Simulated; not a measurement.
Spin states of [GeH3O3]+, started from a rough xTB geometry. Each multiplicity (1, 3) was relaxed separately from this start (or a copy with other small noise):

```xyz
7

O     -1.2986    -1.0157    -0.7017
Ge    -0.0522    -0.1486    -0.0608
O     -0.2610     1.5212     0.1458
O      1.2813    -1.0888     0.3578
H     -2.1284    -0.6430    -0.9236
H      0.3558     2.1337     0.4897
H      2.1030    -0.7589     0.6929
```

Charge 1. Energies are electronic, without zero-point terms. Only these multiplicities were tried. The multiplicity alone is fixed; the spatial state is the one that the search reached.

Q: Give the order of the spin states from PBE0/def2-TZVP (unrestricted).

A: Singlet < triplet. The singlet lies lowest; the triplet follows 69.9 kcal/mol above it.

| state | ΔE (kcal/mol) | <S²> | point group | bonding | Hessian |
|---|---|---|---|---|---|
| singlet | 0.0 | 0.00 | Cs | same bonds, trigonal planar | minimum |
| triplet | 69.9 | 2.01 | Cs | same bonds, pyramidal, angles summing to 291° | minimum |

- singlet: distances Ge2–O1 1.689 Å, Ge2–O3 1.701 Å, Ge2–O4 1.694 Å; angles at Ge2 113, 118, 129°.
- triplet: distances Ge2–O1 1.837 Å, Ge2–O3 1.737 Å, Ge2–O4 1.837 Å; angles at Ge2 76, 108, 108°.
